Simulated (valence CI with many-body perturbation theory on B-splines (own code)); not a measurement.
## E1 line list for Po²⁺

Computed by relativistic CI+MBPT: four valence electrons over a frozen Dirac-Fock core [Xe] 4f14 5d10, radial functions for each j: 11 s, 11 p, 9 d, 7 f, 5 g, 2 h, 1 i, with the one-electron correlation potential Σ1 (screened to all orders), the two-electron term Σ2, the three-electron term Σ3, Breit, model QED; selected single and double excitations, second order for the rest, scaled by the run's own slope (own B-spline code, finite nucleus).

No measured levels were compared; by estimate levels hold to about 250 cm⁻¹ or 0.2 % of their energy and the worst to 1 %, as in measured heavy ions of charge 2 to 7. Core correlation moves these levels by up to 10000 cm⁻¹, and in measured spectra 5 to 20 % of such shifts remained as error; rates that hang on mixing are uncertain with them. Among the levels kept, up to 280 cm⁻¹ of a level comes from second order outside the variational space, and about a tenth of that is noise between levels of different J, which matters for small intervals.

Lines 201 to 250 of 277 in falling wavelength, among levels below 183117 cm⁻¹, chosen from the strongest by gf and those to the six lowest levels. Wavelengths and rates use the calculated energies, so an error of 200 cm⁻¹ moves a line at 1114 Å by 0.22 % and its rate by three times that or more. Electric multipoles are in the length gauge, E1 and E2 with the static RPA response of the core. Weak lines are less certain than strong ones. Lines between different terms over intervals too small for the method are left out, as are lines whose strength nearly cancels. The highest levels of a list are the least certain.

Levels are named by their leading jj configuration (3d3/2^4 stands for four electrons in 3d with j = 3/2), which in mixed levels can hold well under half, so a name can repeat and another be missing. Letters in brackets count levels of one name in rising energy.

| λ vac (Å) | Upper | Lower | A (s⁻¹) | S (a.u.) with core polarisation | S without |
| --- | --- | --- | --- | --- | --- |
| 1114 | (6s^2 6p1/2 6d3/2) J=2 | (6s^2 6p1/2 6p3/2) J=1 | 1.38e+07 | 4.73e-02 | 4.96e-02 |
| 1108 | (6s^2 6p1/2 6d5/2) J=3 | (6s^2 6p1/2 6p3/2) J=2 | 1.22e+09 | 5.75e+00 | 6.34e+00 |
| 1096 | (6s^2 6p1/2 6d5/2) J=2 | (6s^2 6p1/2 6p3/2) J=1 | 5.63e+08 | 1.83e+00 | 1.88e+00 |
| 1090 | (6s^2 6p3/2 6d5/2) J=2 | (6s^2 6p3/2^2) J=2 | 8.18e+08 | 2.62e+00 | 2.94e+00 |
| 1049 | (6s^2 6p3/2 6d3/2) J=3 | (6s^2 6p3/2^2) J=2 | 7.49e+07 | 2.99e-01 | 4.31e-01 |
| 1047 | (6s^2 6p3/2 6d5/2) J=1 | (6s^2 6p3/2^2) J=0 | 2.90e+09 | 4.93e+00 | 5.81e+00 |
| 1030 | (6s 6p1/2 6p3/2^2) J=1 [b] | (6s^2 6p3/2^2) J=2 | 6.60e+07 | 1.07e-01 | 7.60e-02 |
| 1011 | (6s^2 6p1/2 6d3/2) J=1 | (6s^2 6p1/2 6p3/2) J=2 | 5.60e+07 | 8.57e-02 | 1.31e-01 |
| 1007 | (6s^2 6p1/2 8s) J=1 | (6s^2 6p3/2^2) J=0 | 9.98e+07 | 1.51e-01 | 1.62e-01 |
| 1003 | (6s^2 6p3/2 6d3/2) J=1 | (6s^2 6p3/2^2) J=2 | 4.73e+06 | 7.07e-03 | 3.20e-03 |
| 999.3 | (6s 6p1/2 6p3/2^2) J=2 [a] | (6s^2 6p1/2 6p3/2) J=2 | 2.25e+08 | 5.55e-01 | 6.07e-01 |
| 992.2 | (6s 6p1/2 6p3/2^2) J=2 [b] | (6s^2 6p3/2^2) J=2 | 7.01e+05 | 1.69e-03 | 7.33e-04 |
| 987.9 | (6s 6p1/2 6p3/2^2) J=3 | (6s^2 6p1/2 6p3/2) J=2 | 6.76e+08 | 2.25e+00 | 2.97e+00 |
| 976.2 | (6s^2 6p3/2 6d5/2) J=3 | (6s^2 6p3/2^2) J=2 | 7.19e+09 | 2.31e+01 | 2.74e+01 |
| 968.9 | (6s^2 6p1/2 6d3/2) J=1 | (6s^2 6p1/2 6p3/2) J=1 | 1.31e+08 | 1.77e-01 | 1.84e-01 |
| 958.1 | (6s 6p1/2 6p3/2^2) J=2 [a] | (6s^2 6p1/2 6p3/2) J=1 | 2.72e+09 | 5.91e+00 | 7.52e+00 |
| 952.8 | (6s^2 6p1/2 7d3/2) J=1 | (6s^2 6p3/2^2) J=0 | 1.69e+07 | 2.17e-02 | 2.27e-02 |
| 940.9 | (6s^2 6p1/2 7s) J=1 [a] | (6s^2 6p1/2^2) J=0 | 1.88e+08 | 2.32e-01 | 2.89e-01 |
| 933.7 | (6s^2 6p3/2 6d5/2) J=1 | (6s^2 6p3/2^2) J=2 | 1.85e+09 | 2.23e+00 | 2.78e+00 |
| 930.3 | (6s^2 6p1/2 7s) J=1 [b] | (6s^2 6p1/2^2) J=0 | 4.40e+08 | 5.25e-01 | 4.12e-01 |
| 917.0 | (6s^2 6p3/2 7s) J=2 | (6s^2 6p1/2 6p3/2) J=2 | 1.18e+09 | 2.25e+00 | 2.40e+00 |
| 904.8 | (6s^2 6p3/2 6d3/2) J=2 | (6s^2 6p1/2 6p3/2) J=2 | 7.26e+07 | 1.33e-01 | 3.25e-01 |
| 903.6 | (6s^2 6p3/2 7s) J=1 | (6s^2 6p1/2 6p3/2) J=2 | 3.03e+08 | 3.31e-01 | 2.75e-01 |
| 901.8 | (6s^2 6p1/2 8s) J=1 | (6s^2 6p3/2^2) J=2 | 5.13e+07 | 5.57e-02 | 6.17e-02 |
| 896.4 | (6s 6p1/2 6p3/2^2) J=0 | (6s^2 6p1/2 6p3/2) J=1 | 1.61e+08 | 5.71e-02 | 1.00e-01 |
| 882.2 | (6s^2 6p3/2 7s) J=2 | (6s^2 6p1/2 6p3/2) J=1 | 1.34e+09 | 2.27e+00 | 2.36e+00 |
| 872.8 | (6s^2 6p1/2 7d3/2) J=2 | (6s^2 6p3/2^2) J=2 | 4.11e+08 | 6.75e-01 | 8.63e-01 |
| 870.9 | (6s^2 6p3/2 6d3/2) J=2 | (6s^2 6p1/2 6p3/2) J=1 | 2.00e+09 | 3.25e+00 | 4.18e+00 |
| 869.8 | (6s^2 6p3/2 7s) J=1 | (6s^2 6p1/2 6p3/2) J=1 | 6.09e+08 | 5.93e-01 | 7.02e-01 |
| 858.9 | (6s^2 6p1/2 7d5/2) J=2 | (6s^2 6p3/2^2) J=2 | 3.65e+08 | 5.71e-01 | 7.40e-01 |
| 857.9 | (6s^2 6p1/2 7d3/2) J=1 | (6s^2 6p3/2^2) J=2 | 6.33e+07 | 5.92e-02 | 7.78e-02 |
| 856.3 | (6s^2 6p1/2 7d5/2) J=3 | (6s^2 6p3/2^2) J=2 | 3.67e+07 | 7.96e-02 | 8.78e-02 |
| 847.3 | (6s 6p3/2^3) J=2 | (6s^2 6p3/2^2) J=2 | 6.38e+09 | 9.58e+00 | 1.28e+01 |
| 846.3 | (6s 6p3/2^3) J=1 | (6s^2 6p3/2^2) J=0 | 3.66e+09 | 3.28e+00 | 4.35e+00 |
| 839.3 | (6s^2 6p3/2 6d3/2) J=3 | (6s^2 6p1/2 6p3/2) J=2 | 6.42e+09 | 1.31e+01 | 1.58e+01 |
| 834.4 | (6s^2 6p3/2 6d5/2) J=2 | (6s^2 6p1/2 6p3/2) J=1 | 3.00e+08 | 4.30e-01 | 5.19e-01 |
| 827.1 | (6s 6p1/2 6p3/2^2) J=1 [b] | (6s^2 6p1/2 6p3/2) J=2 | 4.53e+09 | 3.79e+00 | 5.19e+00 |
| 817.9 | (6s^2 6p1/2 9s) J=1 | (6s^2 6p3/2^2) J=0 | 4.34e+06 | 3.52e-03 | 5.89e-03 |
| 812.6 | (6s^2 6p1/2 6d3/2) J=1 | (6s^2 6p1/2^2) J=0 | 9.27e+09 | 7.36e+00 | 9.24e+00 |
| 809.3 | (6s^2 6p3/2 6d3/2) J=1 | (6s^2 6p1/2 6p3/2) J=2 | 9.38e+08 | 7.37e-01 | 8.78e-01 |
| 802.5 | (6s 6p1/2 6p3/2^2) J=2 [b] | (6s^2 6p1/2 6p3/2) J=2 | 8.44e+09 | 1.08e+01 | 1.41e+01 |
| 798.6 | (6s 6p1/2 6p3/2^2) J=1 [b] | (6s^2 6p1/2 6p3/2) J=1 | 2.05e+09 | 1.55e+00 | 2.12e+00 |
| 791.9 | (6s^2 6p3/2 6d5/2) J=3 | (6s^2 6p1/2 6p3/2) J=2 | 1.20e+07 | 2.06e-02 | 1.13e-02 |
| 782.7 | (6s^2 6p3/2 6d3/2) J=0 | (6s^2 6p1/2 6p3/2) J=1 | 7.70e+09 | 1.82e+00 | 2.31e+00 |
| 782.1 | (6s^2 6p3/2 6d3/2) J=1 | (6s^2 6p1/2 6p3/2) J=1 | 7.89e+09 | 5.59e+00 | 7.22e+00 |
| 775.7 | (6s 6p1/2 6p3/2^2) J=2 [b] | (6s^2 6p1/2 6p3/2) J=1 | 1.62e+09 | 1.87e+00 | 2.28e+00 |
| 770.6 | (6s 6p3/2^3) J=1 | (6s^2 6p3/2^2) J=2 | 6.16e+09 | 4.18e+00 | 5.89e+00 |
| 763.7 | (6s^2 6p3/2 6d5/2) J=1 | (6s^2 6p1/2 6p3/2) J=2 | 2.48e+09 | 1.64e+00 | 2.33e+00 |
| 750.3 | (6s 6p1/2 6p3/2^2) J=1 [a] | (6s^2 6p1/2^2) J=0 | 6.24e+07 | 3.90e-02 | 6.24e-02 |
| 749.0 | (5g7/2 6s^2 6p1/2) J=3 | (6s^2 6p3/2^2) J=2 | 2.59e+06 | 3.76e-03 | 4.59e-03 |

Time and hardware: the calculation behind this took 8.6 min of wall time on one thread of Intel Xeon at 2.3 GHz. The host was shared with other jobs, which can slow a run.
